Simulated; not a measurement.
Species: Bi LXXXI. Configuration: 1s1.5 2s1 2p0.5 (fractional occupations, a model configuration).

Method: scalar-relativistic Kohn-Sham, BP86, spin-polarised, spherical densities, finite nucleus; open shells are filled with parallel spins first (spin-orbit coupling, left out, can overturn this in heavy ions); Fermi nuclear charge, rms radius 5.5211 fm; computed with a radial shooting solver on a logarithmic mesh with Libxc functionals.

Energy parts (eV):
| part | energy |
|---|---|
| total | -193626.13 |
| kinetic | 238749.42 |
| electron-nucleus | -434341.33 |
| Hartree | 3583.21 |
| exchange-correlation | -1617.43 |

Orbitals (lengths in bohr, moments of r in powers of bohr; <r^-3> diverges for s and p1/2; r(max) is where P^2 peaks):
orbital,occ.,eigenvalue (eV),<r^-3>,<r>,r(max)
1s up,1,-102090.5,-,0.01569,0.009621
1s down,0.5,-101866.5,-,0.01570,0.009629
2s up,1,-25682.51,-,0.06353,0.05450
2p up,0.5,-23531.06,35350,0.05702,0.04488
3s up,0,-10978.90,-,0.1486,0.1424
3p up,0,-10343.29,11000,0.1453,0.1388
3d up,0,-9975.141,1487,0.1262,0.1076

The highest occupied level is 2p up at -23531 eV. Summed over all electrons, <r^2> = 0.007258 bohr^2, which gives a Langevin (diamagnetic) susceptibility term of -0.00575 x 10^-6 cm^3/mol.

Time and hardware: the run behind this took 0.08 s on one thread (processor not recorded).
